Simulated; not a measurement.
Gas-phase electronic energies from the program, PBE0-D4/def2-TZVP geometries. CBS: MP2 limit from def2 TZ/QZ plus the TZ coupled-cluster correction, frozen cores. This one scheme is used for every species. Functionals use def2-TZVPP. B3LYP here is the variant with VWN-RPA as its local correlation; programs differ in this. def2 core potentials past Kr. For Hf outer-core shells are correlated without core-valence functions, which leaves a few kJ/mol of doubt a bond. One conformer a species, not always the lowest.

`C=C(C)CC(C)C` + `[NH2][Hf]([OH])([OH])[OH]` → `CC(C)[NH][Hf]([OH])([OH])[OH]` + `C=C(C)C`  (substitution at a C–C bond)

| level | ΔE (kJ/mol) |
| --- | --- |
| CAM-B3LYP-D4 | 15.5 |
| ωB97X-V | 16.5 |
| B3LYP | 12.7 |
| CCSD(T)/def2-SVP | 4.9 |

**Question.** What does CCSD(T)/CBS give? (Best estimate.)

**Answer.** Computed: +18.8 kJ/mol. The listed levels differ from it by -3.3, -2.3, -6.1, -13.9 kJ/mol.

Largest T1 diagnostic among the species: 0.015.

Leaving LDA and LC-ωPBE aside and taking each functional with its dispersion term where it has one, the values, not all of them listed here, spread over 4.5 kJ/mol, from BLYP-D4 to ωB97M-V. At CCSD(T), def2-SVP lies −13.9 kJ/mol from the extrapolated value and def2-TZVPP −3.9 kJ/mol. From BLYP to BHLYP (50 % exact exchange), in def2-TZVPP and without D4, ΔE moves by +3.9 kJ/mol.

CCSD(T)/CBS has its own doubt, a few kJ/mol and more with outer-core shells, so smaller differences from it don't rank the levels.

Wall-clock times of runs on species here (10 to 21 atoms): BLYP-D4/def2-TZVPP single point (4 runs), 1.6 to 4.6 s each on 2 to 4 threads, plus one NVIDIA H100 GPU for 2 of the runs; PBE0-D4/def2-TZVP vibrational analysis (2 runs), 95 s to 1.8 min each on 4 threads. They ran on various AMD EPYC and Arm Neoverse processors. The hosts and some GPUs were shared, and the program was a development build.
